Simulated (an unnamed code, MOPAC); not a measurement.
Molecule: HgBr, net charge 1, singlet state. SMILES: [Hg+][Br]
Structure (B3LYP-D3(BJ)/def2-TZVP (unnamed code) minimum search):
```xyz
2

Hg     0.0000     0.0000    -0.7335
Br     0.0000     0.0000     1.6766
```
Charge +1, spin multiplicity 1.

Unscaled harmonic wavenumbers (cm⁻¹) in rising order, each level at its own minimum reached from this structure; the order of modes can differ between levels, and a negative number is imaginary. B3LYP-D3(BJ)/def2-TZVP (unnamed code): 236.

AM1 (MOPAC): 260. Zero-point energy 0.4 against 0.3 kcal/mol.

PM3 (MOPAC): 132. Zero-point energy 0.2 against 0.3 kcal/mol.

HF/LANL2DZ (unnamed code): 239. Zero-point energy 0.3 against 0.3 kcal/mol.

B3LYP/LANL2DZ (unnamed code): 205. Zero-point energy 0.3 against 0.3 kcal/mol.
